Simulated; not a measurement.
Question: Species: Bk. Configuration: [Rn] 5f9 7s2 (the NIST ground configuration). Calculated with a radial shooting solver on a logarithmic mesh with Libxc functionals: Dirac Kohn-Sham, LDA (Slater exchange, Perdew-Wang correlation), spin-unpolarised, spherical densities, finite nucleus; open shells are shared between the two j in proportion to 2j + 1; Fermi nuclear charge, rms radius 5.82 fm (estimated from 0.836 A^(1/3) + 0.57 fm). Some entries of the table are withheld. Estimate them.

orbital,occ.,eigenvalue (eV),<1/r> (bohr^-1),<r^2> (bohr^2)
1s1/2,2,-131604.2,134.9,0.0002252
2s1/2,2,-25087.99,34.55,0.003285
2p1/2,2,-24276.09,34.59,0.002231
2p3/2,4,-19285.20,24.23,0.003389
3s1/2,2,-6438.431,(1),0.02130
3p1/2,2,-6059.349,12.42,0.01899
3p3/2,4,-4893.618,9.673,0.02504
3d3/2,4,-4289.249,(2),0.01865
3d5/2,6,-4059.968,(3),0.02025
4s1/2,2,-1688.415,5.366,0.09767
4p1/2,2,-1513.217,5.263,0.09659
4p3/2,4,-1200.972,4.315,0.1230
4d3/2,4,-921.4468,4.143,0.1206
4d5/2,6,-865.1065,3.958,0.1287
4f5/2,6,-496.5353,3.712,0.1186
4f7/2,8,-481.2024,3.643,0.1224
5s1/2,2,-382.9655,2.425,0.4050
5p1/2,2,-311.7464,2.315,0.4339
5p3/2,4,-232.6805,1.954,0.5537
5d3/2,4,-127.9279,1.734,0.6807
5d5/2,6,-116.1661,1.660,0.7312
6s1/2,2,-54.2412,1.009,1.986
6p1/2,2,(4),0.8909,2.506
6p3/2,4,(5),0.7300,3.552
5f5/2,3.85714,-4.4818,(6),1.909
7s1/2,2,-4.1439,0.3181,17.63
5f7/2,5.14286,-3.0244,(7),2.134
7p1/2,0,-1.4294,0.2316,(8)
6d3/2,0,-1.3871,0.3856,15.17
6d5/2,0,-0.9642,0.3459,19.18
7p3/2,0,-0.8324,0.1908,(9)

Answer: 
(1) 3s1/2 <1/r> (bohr^-1): 12.49
(2) 3d3/2 <1/r> (bohr^-1): 9.580
(3) 3d5/2 <1/r> (bohr^-1): 9.057
(4) 6p1/2 eigenvalue (eV): -33.3568
(5) 6p3/2 eigenvalue (eV): -21.1814
(6) 5f5/2 <1/r> (bohr^-1): 1.111
(7) 5f7/2 <1/r> (bohr^-1): 1.070
(8) 7p1/2 <r^2> (bohr^2): 33.26
(9) 7p3/2 <r^2> (bohr^2): 48.72

The calculation behind this needed 0.21 s on one thread (processor not recorded).
